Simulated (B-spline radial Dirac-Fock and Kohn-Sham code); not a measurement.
Level of theory: Dirac-Fock orbitals of the configuration average with a finite nucleus; an atomic code on a B-spline grid.

Q: This computed X-ray form factor belongs to an atom or ion in its tabulated ground configuration. Which?

| sin θ/λ (Å⁻¹) | f₀ |
| --- | --- |
| 0.1 | 40.887 |
| 0.2 | 40.549 |
| 0.35 | 39.646 |
| 0.8 | 34.695 |
| 0.9 | 33.306 |
| 1.1 | 30.425 |
| 1.6 | 23.672 |
| 1.8 | 21.448 |
| 2 | 19.549 |

A: Cf⁵⁷⁺, with 41 electrons in [Kr] 4d5. f₀ tends to the number of electrons as s goes to zero, which the first rows give only roughly, and the rate of fall reflects the nuclear charge, 98.

Q: This computed X-ray form factor belongs to an atom or ion in its tabulated ground configuration. Which?

```
sin θ/λ (Å⁻¹)      f₀
         0.25  35.355
         0.35  33.904
          0.7  27.162
          0.9  23.363
            1  21.687
          1.1  20.183
          1.2  18.846
          1.8  13.151
            3   6.731
```

A: Tb²⁸⁺, with 37 electrons in [Kr] 4d1. f₀ tends to the number of electrons as s goes to zero, which the first rows give only roughly, and the rate of fall reflects the nuclear charge, 65.

Q: This computed X-ray form factor belongs to an atom or ion in its tabulated ground configuration. Which?

```
sin θ/λ (Å⁻¹)      f₀
         0.05  30.964
         0.15  30.679
         0.25  30.124
          0.7  25.276
          0.8  23.944
          0.9  22.605
            1  21.288
          1.2  18.789
          1.4  16.525
```

A: Gd³³⁺, with 31 electrons in [Ar] 3d10 4s2 4p1. f₀ tends to the number of electrons as s goes to zero, which the first rows give only roughly, and the rate of fall reflects the nuclear charge, 64.
